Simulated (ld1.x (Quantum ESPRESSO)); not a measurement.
## Building the PAW potential for gadolinium (LDA (PZ), scalar-relativistic).

Input for ld1.x (Quantum ESPRESSO) 7.5:

```
&input
   title='Gd', zed=64., rel=1, dft='PZ', iswitch=3,
   config='[Xe] 4f7 5d1 6s2 6p0',
   nld=4, rlderiv=4.10, eminld=-6.0, emaxld=5.0, deld=0.02
 /
 &inputp
   pseudotype=3, lpaw=.true., tm=.true., lloc=-1, rcloc=3.60,
   nlcc=.true., new_core_ps=.true., rcore=1.15,
   which_augfun='PSQ', rmatch_augfun_nc=.true.,
   file_pseudopw='Gd.UPF', file_wfcaegen='ae.wfc', file_wfcncgen='nc.wfc', file_beta='beta', file_chi='chi', file_wfcusgen='us.wfc'
 /
8
5S  1  0   2.00   0.00  2.25  2.55  0.0
6S  2  0   2.00   0.00  2.25  2.55  0.0
5P  2  1   6.00   0.00  2.30  2.40  0.0
6P  3  1   0.00   0.00  2.30  2.40  0.0
5D  3  2   1.00   0.00  3.45  3.80  0.0
5D  3  2   0.00   1.75  3.45  3.80  0.0
4F  4  3   7.00   0.00  1.15  1.30  0.0
4F  4  3   0.00   4.00  1.15  1.30  0.0
 &test
   configts(1)='4f7 5s2 5p6 5d1 6s2 6p0'
 /
```

Command:

```bash
ld1.x < Gd.in > Gd.out
```

The program printed (shortened: banner, matrices, multipoles, cross overlaps and the repeated all-electron block are left out):

```
Program LD1 v.7.5
     --------------------------- All-electron run ----------------------------

     Gd
     scalar relativistic calculation

     atomic number is 64.00
     dft =PZ   lsd =0 sic =0 latt =0  beta=0.20 tr2=1.0E-14
     Exchange-correlation= PZ
                           (   1   1   0   0   0   0   0)
     mesh =1263 r(mesh) = 101.10069 a.u. xmin = -7.00 dx = 0.01250
     1 Ry =  13.60569312 eV, c = 137.03599908

     n l     nl                  e(Ry)          e(Ha)          e(eV)
     1 0     1S 1( 2.00)     -3679.1661     -1839.5830    -50057.6048
     2 0     2S 1( 2.00)      -607.5625      -303.7813     -8266.3090
     2 1     2P 1( 6.00)      -540.8948      -270.4474     -7359.2493
     3 0     3S 1( 2.00)      -134.6536       -67.3268     -1832.0551
     3 1     3P 1( 6.00)      -114.0014       -57.0007     -1551.0681
     4 0     4S 1( 2.00)       -27.0832       -13.5416      -368.4856
     4 1     4P 1( 6.00)       -20.2712       -10.1356      -275.8031
     3 2     3D 1(10.00)       -86.6799       -43.3400     -1179.3402
     5 0     5S 1( 2.00)        -3.6650        -1.8325       -49.8647
     5 1     5P 1( 6.00)        -2.0109        -1.0055       -27.3597
     4 2     4D 1(10.00)       -10.8465        -5.4233      -147.5748
     4 3     4F 1( 7.00)        -0.6541        -0.3271        -8.8997
     5 2     5D 1( 1.00)        -0.1979        -0.0990        -2.6929
     6 0     6S 1( 2.00)        -0.3142        -0.1571        -4.2748
     6 1     6P 1( 0.00)        -0.1025        -0.0513        -1.3946

     final scf error:  7.9E-15 reached in  28 iterations

     Etot =  -22527.135961 Ry,  -11263.567981 Ha, -306497.298827 eV

     Ekin =   24185.782475 Ry,   12092.891237 Ha,  329064.334288 eV
     Encl =  -54967.718042 Ry,  -27483.859021 Ha, -747873.903351 eV
     Eh   =    8736.690301 Ry,    4368.345151 Ha,  118868.727152 eV
     Exc  =    -481.890695 Ry,    -240.945348 Ha,   -6556.456916 eV

     normalization and overlap integrals

     s(1S/1S) =  1.000000  <r> =   0.0219  <r2> =    0.0007  r(max) =   0.0140
     s(2S/2S) =  1.000000  <r> =   0.0933  <r2> =    0.0103  r(max) =   0.0794
     s(2P/2P) =  1.000000  <r> =   0.0824  <r2> =    0.0083  r(max) =   0.0642
     s(3S/3S) =  1.000000  <r> =   0.2447  <r2> =    0.0684  r(max) =   0.2239
     s(3P/3P) =  1.000000  <r> =   0.2432  <r2> =    0.0685  r(max) =   0.2212
     s(4S/4S) =  1.000000  <r> =   0.5531  <r2> =    0.3454  r(max) =   0.5174
     s(4P/4P) =  1.000000  <r> =   0.5855  <r2> =    0.3900  r(max) =   0.5372
     s(3D/3D) =  1.000000  <r> =   0.2213  <r2> =    0.0575  r(max) =   0.1811
     s(5S/5S) =  1.000000  <r> =   1.3313  <r2> =    1.9951  r(max) =   1.1956
     s(5P/5P) =  1.000000  <r> =   1.5622  <r2> =    2.7765  r(max) =   1.3547
     s(4D/4D) =  1.000000  <r> =   0.6362  <r2> =    0.4697  r(max) =   0.5577
     s(4F/4F) =  1.000000  <r> =   0.8655  <r2> =    0.9885  r(max) =   0.5647
     s(5D/5D) =  1.000000  <r> =   2.8265  <r2> =    9.8750  r(max) =   1.9711
     s(6S/6S) =  1.000000  <r> =   3.9476  <r2> =   17.7174  r(max) =   3.3321
     s(6P/6P) =  1.000000  <r> =   5.5386  <r2> =   35.3255  r(max) =   4.5545

     ------------------------ End of All-electron run ------------------------

     --------------------- Generating PAW atomic setup --------------------

      Generating local potential from pseudized AE potential:
      Matching radius rcloc =   3.6000

      Local pseudo, rcloc= 3.637 Estimated cut-off energy=     1.83 Ry

      Computing core charge for nlcc:

       r > 1.15 : true rho core
      Core charge pseudized with two Bessel functions
      Integrated core pseudo-charge :  12.16
      Wfc-us  5S rcutus= 2.563  Estimated cut-off energy=     8.79 Ry
      Wfc-us  6S rcutus= 2.563  Estimated cut-off energy=    17.93 Ry
      Wfc-us  5P rcutus= 2.378  Estimated cut-off energy=    15.00 Ry
      Wfc-us  6P rcutus= 2.378  Estimated cut-off energy=    27.44 Ry
      Wfc-us  5D rcutus= 3.823  Estimated cut-off energy=     7.98 Ry
      Wfc-us  5D rcutus= 3.823  Estimated cut-off energy=     8.50 Ry
      Wfc-us  4F rcutus= 1.305  Estimated cut-off energy=    93.36 Ry
      Wfc-us  4F rcutus= 1.305  Estimated cut-off energy=    80.36 Ry

     Required augmentation: PSQ   radius:    3.800000

     Q pseudized with Bessel functions
     Expected ecutrho=     467.3562 due to l1=  2   l2=  3

     Estimated PAW energy = -667.876697 Ryd

     ------------------- End of pseudopotential generation -------------------

     Computing logarithmic derivative in   4.09549
     Computing logarithmic derivative in   4.09549
     Computing the partial wave expansion
     R is outside the sphere for l=    0 j= 0.00
     R is outside the sphere for l=    0 j= 0.00
     R is outside the sphere for l=    1 j= 0.00
     R is outside the sphere for l=    1 j= 0.00
     R is outside the sphere for l=    2 j= 0.00
     R is outside the sphere for l=    2 j= 0.00
     R is outside the sphere for l=    3 j= 0.00
     R is outside the sphere for l=    3 j= 0.00

     ---------------------- Testing the pseudopotential ----------------------

     Gd
     scalar relativistic calculation

     atomic number is 64.00   valence charge is 18.00
     dft = SLA  PZ   NOGX NOGC   lsd =0 sic =0 latt =0  beta=0.20 tr2=1.0E-14
     mesh =1263 r(mesh) = 101.10069 xmin = -7.00 dx = 0.01250

     n l     nl             e AE (Ry)        e PS (Ry)    De AE-PS (Ry)
     4 3     4F   1( 7.00)       -0.65411       -0.65408       -0.00004
     1 0     5S   1( 2.00)       -3.66499       -3.66496       -0.00003
     2 1     5P   1( 6.00)       -2.01090       -2.01088       -0.00002
     3 2     5D   1( 1.00)       -0.19792       -0.19792       -0.00001
     2 0     6S   1( 2.00)       -0.31419       -0.31419       -0.00000
     3 1     6P   1( 0.00)       -0.10250       -0.10250       -0.00000

     eps = 4.5E-15  iter = 10

     Etot =  -22527.135961 Ry,  -11263.567981 Ha, -306497.298827 eV
     Etotps =  -667.876697 Ry,    -333.938348 Ha,   -9086.925381 eV

     Ekin =     424.746327 Ry,     212.373163 Ha,    5778.968178 eV
     Encl =    -814.450196 Ry,    -407.225098 Ha,  -11081.159426 eV
     Ehrt =     203.717927 Ry,     101.858963 Ha,    2771.723597 eV
     Ecxc =    -481.890755 Ry,    -240.945377 Ha,   -6556.457730 eV
     (Ecc =     -28.972242 Ry,     -14.486121 Ha,    -394.187435 eV)

     ---------------------- End of pseudopotential test ----------------------
```

Generation and configuration tests took about 2.4 s on one core of a shared server CPU.
